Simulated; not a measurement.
The same hydrolysis along the group C, Si, Ge, Sn.

Computed with an electronic-structure code on PBE0-D4/def2-TZVP structures; ΔE is electronic, products minus reactants. CCSD(T)/CBS is the MP2 limit (def2-TZVPP, def2-QZVPP) plus CCSD(T) − MP2 in def2-TZVPP, frozen cores. This one scheme is used for every species. def2 core potentials past Kr. For Ge, Sn outer-core shells are correlated without core-valence functions, which leaves a few kJ/mol of doubt a bond. Scalar relativity is left out up to krypton. One conformer a species, not always the lowest.

(1) Order these by ΔE at CCSD(T)/CBS, lowest first. (Estimate.)
A. `OC(O)(Cl)Cl` + H₂O → `OC(O)(O)Cl` + HCl
B. `[OH][Sn]([OH])([Cl])[Cl]` + H₂O → `[OH][Sn]([OH])([OH])[Cl]` + HCl
C. `[OH][Ge]([OH])([Cl])[Cl]` + H₂O → `[OH][Ge]([OH])([OH])[Cl]` + HCl
D. `O[Si](O)(Cl)Cl` + H₂O → `O[Si](O)(O)Cl` + HCl

Largest T1 diagnostic: 0.014, for `[OH][Sn]([OH])([OH])[Cl]`.

Results:

(1) A (-39.3 kJ/mol), D (-14.6 kJ/mol), C (+29.3 kJ/mol), B (+61.5 kJ/mol).

Wall times of runs on species here: PBE0-D4/def2-TZVP vibrational analysis (9 runs), 0.8 s to 2.6 min each. They ran on 2 to 4 threads of various AMD EPYC, Arm Neoverse and Intel Xeon processors (where recorded). Some shared hosts; development build.
